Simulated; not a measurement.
Reaction (substitution at a C–S bond): `C=CS[SiH3]` + `CCCCO` → `C=COCCCC` + `[SiH3]S`

Calculated with an electronic-structure code (gas phase, PBE0-D4/def2-TZVP geometries, no zero-point term in ΔE). CCSD(T)/CBS is the MP2 limit (def2-TZVPP, def2-QZVPP) plus CCSD(T) − MP2 in def2-TZVPP, frozen cores. Functionals use def2-TZVPP. B3LYP here is the variant with VWN-RPA as its local correlation; programs differ in this. One conformer a species, not always the lowest.

`C=CS[SiH3]`:

```xyz
10

C    -1.556   -0.654   -1.453
C    -0.409   -0.310   -0.883
S    -0.154    1.253   -0.112
Si    1.195    0.661    1.432
H    -2.427   -0.011   -1.425
H    -1.642   -1.598   -1.978
H     0.454   -0.968   -0.924
H     1.694    1.919    2.037
H     2.316   -0.118    0.841
H     0.530   -0.174    2.465
```

`CCCCO`:

```xyz
15

C     0.653   -1.928    0.690
C     0.365   -0.442    0.804
C    -0.124    0.168   -0.500
C    -0.422    1.649   -0.381
O    -0.822    2.237   -1.601
H    -0.245   -2.482    0.398
H     1.005   -2.343    1.637
H     1.419   -2.124   -0.065
H    -0.382   -0.271    1.588
H     1.270    0.084    1.129
H    -1.031   -0.357   -0.828
H     0.623    0.022   -1.288
H     0.479    2.189   -0.075
H    -1.177    1.816    0.402
H    -1.609    1.781   -1.910
```

`C=COCCCC`:

Cartesian coordinates in Å:
```
C -0.720 2.181 2.091
C 0.395 1.973 1.395
O 0.784 0.852 0.767
C -0.092 -0.257 0.838
C 0.514 -1.399 0.056
C 0.746 -1.099 -1.420
C -0.524 -0.788 -2.195
H -0.879 3.154 2.534
H -1.481 1.428 2.241
H 1.139 2.753 1.267
H -1.072 0.029 0.436
H -0.236 -0.541 1.888
H -0.156 -2.260 0.159
H 1.461 -1.679 0.527
H 1.444 -0.262 -1.507
H 1.244 -1.963 -1.871
H -1.002 0.129 -1.842
H -0.311 -0.652 -3.258
H -1.253 -1.599 -2.105
```

`[SiH3]S`:

Cartesian coordinates in Å:
```
Si 0.162 0.010 0.502
S -0.898 -0.714 -1.206
H 1.631 -0.004 0.281
H -0.193 -0.926 1.595
H -0.254 1.390 0.860
H -0.447 0.245 -2.032
```

| level | ΔE (kJ/mol) |
| --- | --- |
| B3LYP-D4 | -4.8 |
| r2SCAN | -5.1 |
| HF/def2-QZVPP | -6.4 |
| SCS-MP2/def2-QZVPP | 2.4 |

Task: What does CCSD(T)/CBS give? (Estimate.)

Result: Computed: +0.7 kJ/mol. The listed levels differ from it by -5.5, -5.8, -7.1, 1.7 kJ/mol.

Largest T1 diagnostic among the species: 0.012.

CCSD(T)/CBS has its own doubt, a few kJ/mol and more with outer-core shells, so smaller differences from it don't rank the levels.

Wall-clock times of runs on species here (6 to 19 atoms): PBE0-D4/def2-TZVPP single point (4 runs), 2.4 to 14 s each on 2 to 4 threads, plus one NVIDIA H100 GPU for one of the runs; MP2/def2-QZVPP single point (4 runs), 5.5 to 39 s each on 2 to 4 threads, plus one NVIDIA H100 GPU for one of the runs; PBE0-D4/def2-TZVP relaxation (4 runs), 7.5 s to 1.8 min each on 2 to 4 threads, plus one NVIDIA H100 GPU for one of the runs; PBE0-D4/def2-TZVP vibrational analysis (3 runs), 28 s to 3.7 min each on 2 to 4 threads. They ran on AMD EPYC 7R13 or Arm Neoverse V1 (where recorded). Some hosts and some GPUs were shared, and the program was a development build.
